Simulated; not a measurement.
Results of a calculation; reference values are marked as such.
Dispersion coefficients C6 (hartree bohr^6) between ground-configuration atoms and ions, from the Casimir-Polder integral (3/pi) of alpha_A(iw) alpha_B(iw). Code: a radial shooting solver on a logarithmic mesh with Libxc functionals. Model: scalar-relativistic Kohn-Sham, LDA (Slater exchange, Perdew-Wang correlation), spin-polarised, spherical densities, finite nucleus; open shells are filled with parallel spins first (spin-orbit coupling, left out, can overturn this in heavy ions); Fermi nuclear charge, rms radius of each element as measured or else 0.836 A^(1/3) + 0.57 fm. Response by self-consistent Sternheimer equations with the Hartree and adiabatic LDA kernel, the relativistic mass of each level held fixed and spin-orbit coupling left out. For heavy and open-shell atoms this level of theory can miss by tens of per cent.

\begin{tabular}{lrrrrrrrr}
C6 & Tc & Be & Cm2+ & Zr & Rn & Lr & Fr+ & In2+ \\ \hline
Tc & 850.5 &  &  &  &  &  &  &  \\
Be & 469.5 & 263.7 &  &  &  &  &  &  \\
Cm2+ & 235.2 & 118.9 & 92.46 &  &  &  &  &  \\
Zr & 1128 & 629.7 & 293.1 & 1512 &  &  &  &  \\
Rn & 576.9 & 305.4 & 192.2 & 736.0 & 440.4 &  &  &  \\
Lr & 1435 & 803.3 & 365.4 & 1939 & 914.8 & 2520 &  &  \\
Fr+ & 376.4 & 194.2 & 137.6 & 472.1 & 301.8 & 583.9 & 211.9 &  \\
In2+ & 209.0 & 108.9 & 74.29 & 264.9 & 162.8 & 330.4 & 113.5 & 61.53 \\
\end{tabular}

Static polarisabilities (bohr^3): Tc ([Kr] 4d5 5s2) 75.74, Be ([He] 2s2) 43.78, Cm2+ ([Rn] 5f8) 13.25, Zr ([Kr] 4d2 5s2) 111.4, Rn ([Rn]) 35.63, Lr ([Rn] 5f14 7s2 7p1) 169.4, Fr+ ([Rn]) 20.50, In2+ ([Kr] 4d10 5s1) 12.71. The combination rule 2 Ca Cb / ((alpha_b/alpha_a) Ca + (alpha_a/alpha_b) Cb) gives 126.6 for Be-Cm2+, against 118.9 from the integral.

Timing: 8 timed runs behind this took 0.22 to 3.9 s of wall time each (median 2.3 s), on one thread (processor not recorded).
